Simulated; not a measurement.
`COB(N)N` and `C[O][In]([NH2])[NH2]` differ in one element.

PBE0-D4/def2-TZVP geometries, multiplicity 1. Each molecule was computed in one conformer, which needn't be the lowest.

Elements past krypton have def2 core potentials.

```
                             property  `COB(N)N`
  HOMO–LUMO gap (PBE/def2-TZVPP) / eV       5.43
    HOMO energy (PBE/def2-TZVPP) / eV      -5.32
   HOMO energy (PBE0/def2-TZVPP) / eV      -6.76
  HOMO energy (B3LYP/def2-TZVPP) / eV      -6.52
 HOMO–LUMO gap (PBE0/def2-TZVPP) / eV       7.66
HOMO–LUMO gap (B3LYP/def2-TZVPP) / eV       7.06
```

Give the same properties after the change, and the shifts. (Best estimate.)

The calculation gave: 
```tsv
property	`C[O][In]([NH2])[NH2]`	shift
HOMO–LUMO gap (PBE/def2-TZVPP) / eV	3.66	-1.77
HOMO energy (PBE/def2-TZVPP) / eV	-5.59	-0.27
HOMO energy (PBE0/def2-TZVPP) / eV	-7.10	-0.34
HOMO energy (B3LYP/def2-TZVPP) / eV	-6.86	-0.34
HOMO–LUMO gap (PBE0/def2-TZVPP) / eV	6.03	-1.63
HOMO–LUMO gap (B3LYP/def2-TZVPP) / eV	5.46	-1.60
```

With PBE0 the HOMO falls by 0.34 eV and the LUMO falls by 1.97 eV, so the gap narrows by about 1.63 eV. PBE moves the HOMO by -0.27 eV and ωB97M-V by -0.32 eV.

B3LYP here is the variant with VWN-RPA as its local correlation; programs differ in this.

Positive LUMOs are unbound, so they and the gaps depend on the basis.

Wall-clock times of runs on species here (12 atoms): PBE0-D4/def2-TZVPP single point (2 runs), 1.9 to 3.6 s each; B97M-V/def2-TZVPP single point (2 runs), 7.5 to 12 s each; PBE0-D4/def2-TZVP relaxation (2 runs), 20 to 83 s each; PBE0-D4/def2-TZVP vibrational analysis (2 runs), 1.8 to 3.6 min each. They ran on 4 threads of Arm Neoverse V1 or Arm Neoverse V2. The hosts were shared, and the program was a development build.
